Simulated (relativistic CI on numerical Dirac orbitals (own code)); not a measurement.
# Level scheme of Ra³⁵⁺

These numbers are calculated, not measured: Dirac-Coulomb-Breit CI, orbitals from a KLI potential per configuration, model QED (radiative potential, 1s self-energy scaled to tabulated hydrogen-like ionisation energies), unscaled Slater integrals (own radial code, finite nucleus).

Configuration list (outside the closed core [Ar] 3d10): 4s2 4p6 4d10 4f7, 4s2 4p6 4d9 4f8, 4s2 4p6 4d10 4f6 5s, 4s2 4p6 4d10 4f6 5p, 4s2 4p6 4d10 4f5 5s2, 4s2 4p5 4d10 4f8, 4s 4p6 4d10 4f8, 4s2 4p6 4d10 4f6 6s, 4p6 4d10 4f9. Levels of other configurations are missing.

The lowest level is 4s2 4p6 4d10 4f7 8S°_7/2, with 42 % of that term; Hund's rules for 4s2 4p6 4d10 4f7 give 8S° with J = 7/2, in agreement.

| No. | Configuration | Term | J | E (eV) | % | Lifetime (s) |
| --- | --- | --- | --- | --- | --- | --- |
| 1 | 4s2 4p6 4d10 4f7 | 8S° | 7/2 | 0.0000 | 42 |  |
| 2 | 4s2 4p6 4d10 4f7 | 8S° | 7/2 | 7.0811 | 22 | 1.58e-04 |
| 3 | 4s2 4p6 4d10 4f7 | 6P° | 5/2 | 11.7456 | 25 | 6.54e-05 |
| 4 | 4s2 4p6 4d10 4f7 | 4H° | 9/2 | 12.4092 | 23 | 2.13e-04 |
| 5 | 4s2 4p6 4d10 4f7 | 6I° | 7/2 | 13.0795 | 23 | 1.18e-04 |
| 6 | 4s2 4p6 4d10 4f7 | 6I° | 17/2 | 13.6382 | 33 |  |
| 7 | 4s2 4p6 4d10 4f7 | 6P° | 3/2 | 14.3386 | 41 | 2.82e-03 |
| 8 | 4s2 4p6 4d10 4f7 | 6I° | 11/2 | 14.8579 | 34 | 3.90e-03 |
| 9 | 4s2 4p6 4d10 4f7 | 6I° | 13/2 | 15.5596 | 34 | 1.52e-01 |
| 10 | 4s2 4p6 4d10 4f7 | 6I° | 9/2 | 16.4563 | 19 | 3.28e-04 |
| 11 | 4s2 4p6 4d10 4f7 | 6I° | 15/2 | 16.4911 | 49 | 2.93e-03 |
| 12 | 4s2 4p6 4d10 4f7 | 4D° | 7/2 | 17.3673 | 26 | 8.92e-05 |
| 13 | 4s2 4p6 4d10 4f7 | 6D° | 5/2 | 18.4933 | 20 | 1.16e-04 |
| 14 | 4s2 4p6 4d10 4f7 | 6G° | 11/2 | 19.3342 | 29 | 1.48e-03 |
| 15 | 4s2 4p6 4d10 4f7 | 6D° | 9/2 | 19.9530 | 21 | 1.65e-04 |
| 16 | 4s2 4p6 4d10 4f7 | 6I° | 7/2 | 20.4557 | 21 | 8.24e-05 |
| 17 | 4s2 4p6 4d10 4f7 | 6I° | 17/2 | 20.6176 | 32 | 1.64e-04 |
| 18 | 4s2 4p6 4d10 4f7 | 4D° | 3/2 | 20.8221 | 28 | 3.60e-04 |
| 19 | 4s2 4p6 4d10 4f7 | 6H° | 13/2 | 20.9687 | 22 | 6.94e-04 |
| 20 | 4s2 4p6 4d10 4f7 | 6P° | 5/2 | 20.9962 | 37 | 5.54e-05 |
| 21 | 4s2 4p6 4d10 4f7 | 6I° | 11/2 | 21.5101 | 29 | 1.67e-04 |
| 22 | 4s2 4p6 4d10 4f7 | 6D° | 1/2 | 21.8036 | 76 | 1.47e-04 |
| 23 | 4s2 4p6 4d10 4f7 | 6D° | 3/2 | 22.1212 | 29 | 7.95e-05 |
| 24 | 4s2 4p6 4d10 4f7 | 6I° | 13/2 | 22.3021 | 31 | 2.99e-04 |
| 25 | 4s2 4p6 4d10 4f7 | 4F° | 7/2 | 22.3201 | 22 | 1.84e-04 |
| 26 | 4s2 4p6 4d10 4f7 | 4D° | 1/2 | 23.1681 | 49 | 2.46e-04 |
| 27 | 4s2 4p6 4d10 4f7 | 4I° | 15/2 | 23.6433 | 23 | 2.29e-04 |
| 28 | 4s2 4p6 4d10 4f7 | 4G° | 9/2 | 23.9531 | 23 | 2.23e-04 |
| 29 | 4s2 4p6 4d10 4f7 | 4N° | 19/2 | 23.9603 | 38 | 3.34e-04 |
| 30 | 4s2 4p6 4d10 4f7 | 4N° | 23/2 | 24.1548 | 46 |  |
| 31 | 4s2 4p6 4d10 4f7 | 4G° | 9/2 | 24.3455 | 21 | 1.67e-04 |
| 32 | 4s2 4p6 4d10 4f7 | 4L° | 13/2 | 24.6014 | 29 | 1.32e-04 |
| 33 | 4s2 4p6 4d10 4f7 | 6G° | 7/2 | 25.0186 | 32 | 5.58e-05 |
| 34 | 4s2 4p6 4d10 4f7 | 4K° | 11/2 | 25.3753 | 29 | 8.79e-05 |
| 35 | 4s2 4p6 4d10 4f7 | 6G° | 5/2 | 25.4388 | 26 | 2.04e-04 |
| 36 | 4s2 4p6 4d10 4f7 | 4N° | 21/2 | 25.7774 | 50 | 1.24e-02 |
| 37 | 4s2 4p6 4d10 4f7 | 4L° | 15/2 | 25.8259 | 46 | 1.23e-04 |
| 38 | 4s2 4p6 4d10 4f7 | 6H° | 5/2 | 26.4652 | 18 | 1.19e-04 |
| 39 | 4s2 4p6 4d10 4f7 | 4H° | 11/2 | 26.4867 | 34 | 1.39e-04 |
| 40 | 4s2 4p6 4d10 4f7 | 2P° | 3/2 | 26.4976 | 24 | 7.20e-05 |
| 41 | 4s2 4p6 4d10 4f7 | 2G° | 7/2 | 26.7539 | 19 | 3.65e-05 |
| 42 | 4s2 4p6 4d10 4f7 | 6G° | 9/2 | 26.9510 | 22 | 9.73e-05 |
| 43 | 4s2 4p6 4d10 4f7 | 6F° | 5/2 | 27.5086 | 22 | 1.19e-04 |
| 44 | 4s2 4p6 4d10 4f7 | 6F° | 3/2 | 27.8320 | 39 | 1.21e-04 |
| 45 | 4s2 4p6 4d10 4f7 | 2I° | 11/2 | 27.9408 | 23 | 1.45e-04 |

Energies count from the lowest computed level; ° marks odd parity; lifetimes are radiative, by E1, M1, E2, M2 decay to levels of this space only; some are left blank where a channel outside the calculation adds to the decay or the decay crosses a small, uncertain gap.

The mean weight of the leading LS term, summed over parents, in these 45 levels is 31 %, and that of the leading jj configuration (from the same eigenvectors) 64 %, so jj coupling describes them better and the LS labels are nominal.

At this charge energies of transitions that change n are usually good to better than 1 %, and those within a shell (Δn = 0) to a few per cent. Terms inside the open d or f shell come out 10 to 20 % too wide with unscaled integrals.

LS names give the leading component of a level, which can be under half, so a name can repeat, a term be missing and a line seem to break the LS rules.

The calculation behind this took 12 s of wall time on one thread (processor not recorded).
